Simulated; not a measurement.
# Nudged elastic band run: FGeH₅

The input (input.yaml):

```yaml
crystal:
  periodic: [false, false, false]
  atoms:
    - { symbol: Ge, position_ang: [0.256984, -1.2e-05, -0.115735] }
    - { symbol: H, position_ang: [0.191686, -4.2e-05, 1.443658] }
    - { symbol: H, position_ang: [1.756438, 2.4e-05, -0.51253] }
    - { symbol: H, position_ang: [-0.434438, 1.27375, -0.651564] }
    - { symbol: H, position_ang: [-0.434391, -1.273778, -0.651611] }
    - { symbol: F, position_ang: [-2.52108, 0.0, 1.383532] }
    - { symbol: H, position_ang: [-1.701499, 5.6e-05, 1.837349] }
basis:
  gaussian: { orbitals: def2-SVP }
hamiltonian:
  xc: revpbe
  dispersion: d4
neb:
  order_check: false
  images: 4
  f_tol: 0.05
  max_iterations: 60
  climbing: false
  final_atoms:
    - { symbol: Ge, position_ang: [-0.23435892, 0.0006372, -0.7953503] }
    - { symbol: H, position_ang: [-0.5601906, -0.00239659, 3.54734276] }
    - { symbol: H, position_ang: [1.14597413, 0.00155362, -0.08828845] }
    - { symbol: H, position_ang: [-0.46939829, 1.28746268, -1.62752473] }
    - { symbol: H, position_ang: [-0.46917772, -1.28800176, -1.6247739] }
    - { symbol: F, position_ang: [-1.4601408, 0.00195692, 0.4887636] }
    - { symbol: H, position_ang: [-0.83900781, -0.00121407, 2.83293002] }
  initial_path:
    images:
      - { positions_ang: [[0.256984, -1.2e-05, -0.115735], [0.191686, -4.2e-05, 1.443658], [1.756438, 2.4e-05, -0.51253], [-0.434438, 1.27375, -0.651564], [-0.434391, -1.273778, -0.651611], [-2.52108, 0.0, 1.383532], [-1.701499, 5.6e-05, 1.837349]] }
      - { positions_ang: [[0.15831895, -6.24e-06, -0.0649623], [0.09876092, -2.62e-05, 1.63040022], [1.64795784, 1.828e-05, -0.49376807], [-0.54289464, 1.2701703, -0.60069412], [-0.54286224, -1.2701865, -0.60072482], [-2.26654538, -2.75e-06, 1.06407413], [-1.43903545, 3.11e-05, 1.79877396]] }
      - { positions_ang: [[0.0596539, -4.7e-07, -0.0141896], [0.00583585, -1.04e-05, 1.81714244], [1.53947767, 1.257e-05, -0.47500614], [-0.65135128, 1.26659061, -0.54982423], [-0.65133348, -1.26659499, -0.54983864], [-2.01201075, -5.5e-06, 0.74461625], [-1.1765719, 6.2e-06, 1.76019892]] }
      - { positions_ang: [[-0.03861469, 0.00012936, -0.15011266], [-0.14453947, -0.00048132, 2.23787939], [1.4173849, 0.00031849, -0.39015783], [-0.65834334, 1.26933314, -0.74501638], [-0.65829083, -1.26943974, -0.74447121], [-1.79982291, 0.00038588, 0.56566257], [-1.00407366, -0.00024782, 1.95931513]] }
      - { positions_ang: [[-0.1364868, 0.00038328, -0.47273148], [-0.35236504, -0.00143895, 2.89261107], [1.28167951, 0.00093605, -0.23922314], [-0.56387081, 1.27839791, -1.18627056], [-0.56373427, -1.27872075, -1.18462256], [-1.62998186, 0.0011714, 0.52721308], [-0.92154074, -0.00073094, 2.39612257]] }
      - { positions_ang: [[-0.23435892, 0.0006372, -0.7953503], [-0.5601906, -0.00239659, 3.54734276], [1.14597413, 0.00155362, -0.08828845], [-0.46939829, 1.28746268, -1.62752473], [-0.46917772, -1.28800176, -1.6247739], [-1.4601408, 0.00195692, 0.4887636], [-0.83900781, -0.00121407, 2.83293002]] }
```

Launched with:

```bash
$ dft run input.yaml --threads 1 --pin off --max-ram 2048MiB --backend cpu --events-out ev --progress --plain --runs-dir out
```

Output, in part (warnings, iteration lines, the closing report on the highest movable image, with atoms numbered from 0):

```
NEB end point (image 0): max|allowed force component| = 8.648e-3 eV/Å (the criterion of neb.relax_end_points is 1.000e-2)
NEB end point (image 5): max|allowed force component| = 2.003e-2 eV/Å (the criterion of neb.relax_end_points is 1.000e-2)
NEB iter   1: max|band force component| = 3.923e0 eV/Å  barrier→ = 2.2477 eV  barrier← = 2.6339 eV  Δτ_max = 0.2000 Å  (140 SCF iters)
NEB iter   2: max|band force component| = 2.628e0 eV/Å  barrier→ = 1.6010 eV  barrier← = 1.9873 eV  Δτ_max = 0.2000 Å  (128 SCF iters)
NEB iter   3: max|band force component| = 1.253e0 eV/Å  barrier→ = 1.5446 eV  barrier← = 1.9308 eV  Δτ_max = 0.2000 Å  (114 SCF iters)
NEB iter   4: max|band force component| = 1.376e0 eV/Å  barrier→ = 1.4471 eV  barrier← = 1.8334 eV  Δτ_max = 0.1003 Å  (103 SCF iters)
NEB iter   5: max|band force component| = 1.459e0 eV/Å  barrier→ = 1.2718 eV  barrier← = 1.6580 eV  Δτ_max = 0.0500 Å  (104 SCF iters)
NEB iter   6: max|band force component| = 8.964e-1 eV/Å  barrier→ = 1.1875 eV  barrier← = 1.5737 eV  Δτ_max = 0.0997 Å  (104 SCF iters)
NEB iter   7: max|band force component| = 4.075e-1 eV/Å  barrier→ = 0.9994 eV  barrier← = 1.3856 eV  Δτ_max = 0.0332 Å  (108 SCF iters)
NEB iter   8: max|band force component| = 1.919e-1 eV/Å  barrier→ = 0.9370 eV  barrier← = 1.3233 eV  Δτ_max = 0.0146 Å  (99 SCF iters)
NEB iter   9: max|band force component| = 4.128e-2 eV/Å  barrier→ = 0.9306 eV  barrier← = 1.3168 eV  Δτ_max = 0.0000 Å  (195 SCF iters)
Total energy: -59300.66716223 eV, -2179.2593227759 hartree
Atom 0 at    -0.321502     0.000576    -0.188974 Å, force    -0.521747     0.001264    -0.261861 eV/Å
Atom 1 at     0.049199    -0.002508     1.899891 Å, force     0.048163    -0.002249     0.728936 eV/Å
Atom 2 at     1.260075     0.001496     0.042533 Å, force    -0.544731     0.001024     0.430669 eV/Å
Atom 3 at    -0.591842     1.357153    -0.854617 Å, force    -0.045295     0.100890    -0.377959 eV/Å
Atom 4 at    -0.590915    -1.357937    -0.851261 Å, force    -0.045616    -0.100292    -0.374505 eV/Å
Atom 5 at    -1.931909     0.002703     0.799150 Å, force     0.326202     0.001582    -0.651761 eV/Å
Atom 6 at    -0.759406    -0.001484     1.886377 Å, force     0.783024    -0.002221     0.506482 eV/Å
Dipole moment:     0.346207    -0.000628    -0.131215 e Å
```

It converged. No image climbed, so the highest image needn't sit at the top of the path. A band with more images between the same ends climbed to 1.40 eV, so this one has probably stepped over the top. The orbitals stay closed-shell, which can raise the energy where a bond breaks towards radicals; this wasn't checked here.

Final band (atoms are numbered from 1 in the order of the input):

```
image  path coordinate (Å)  energy (kJ/mol)  Ge1–H2 (Å)  F6–H7 (Å)  Ge1–F6 (Å)
    0                 0.00              0.0        1.56       0.94        3.16
    1                 0.89             54.3        1.66       0.99        2.42
    2                 1.78             89.8        2.12       1.60        1.89
    3                 2.68            -11.3        2.85       1.97        1.78
    4                 3.57            -35.9        3.70       2.33        1.78
    5                 4.46            -37.3        4.35       2.43        1.78
```

Run time: 93 s on 1 thread of Arm Neoverse N1, with other jobs on the host, peak memory 0.12 GiB.
